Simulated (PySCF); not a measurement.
Output of ΔSCF core-hole calculations on `[CH3][Ge]([CH3])([GeH3])[GeH3]` (Ge(GeH3)2Me2).

Computed with PySCF, delta-SCF UKS SCAN, pcX-2 on the ionised atom, pcseg-1 elsewhere, spin-free X2C. Atoms in this output count from 0. The cycles run on a coarse integration grid; for E(ground) and E(ion) the exchange–correlation energy is redone on a finer one, so they differ from the last cycle, and only they enter the binding energy.

```
ground state, core basis on atom 9 (C), 200 functions
  cycle   1  E = -6365.25114935  |g| = 5.30e-01
  cycle   2  E = -6365.16735722  |g| = 7.39e-01
  cycle   3  E = -6365.32197189  |g| = 6.64e-02
  cycle   4  E = -6365.32343970  |g| = 2.64e-02
  cycle   5  E = -6365.32368808  |g| = 6.84e-03
  cycle   6  E = -6365.32369780  |g| = 4.11e-03
  cycle   7  E = -6365.32370098  |g| = 9.39e-04
  cycle   8  E = -6365.32370148  |g| = 2.87e-04
  E(ground) = -6365.71927736 Eh
hole in C 1s of atom 9
  cycle   1  E = -6354.08023844  |g| = 1.51e+00
  cycle   2  E = -6353.34207501  |g| = 1.83e+00
  cycle   3  E = -6354.60806395  |g| = 3.43e-01
  cycle   4  E = -6354.65174714  |g| = 1.45e-01
  cycle   5  E = -6354.66482337  |g| = 4.21e-02
  cycle   6  E = -6354.66566516  |g| = 1.24e-02
  cycle   7  E = -6354.66574669  |g| = 6.26e-03
  cycle   8  E = -6354.66577367  |g| = 1.42e-03
  cycle   9  E = -6354.66577510  |g| = 8.59e-04
  cycle  10  E = -6354.66577510  |g| = 3.28e-04
  E(ion) = -6355.06061472 Eh   <S^2> = 0.7685   hole on atom = 1.000
```

What is the C 1s binding energy of atom 9?

(-6355.060615 − (-6365.719277)) Eh × 27.2114 eV/Eh = 290.04 eV, for the carbon bonded to Ge and 3 H.

Geometry: PBE0-D3(BJ)/def2-SVP; no solvent, vibrations or thermal averaging.

Time: 32 s of wall time; peak memory 0.62 GiB. Hardware: an Intel Xeon at 2.50 GHz with one thread, shared host.
Labels such as C1 count atoms from 1, the log's own numbers from 0.
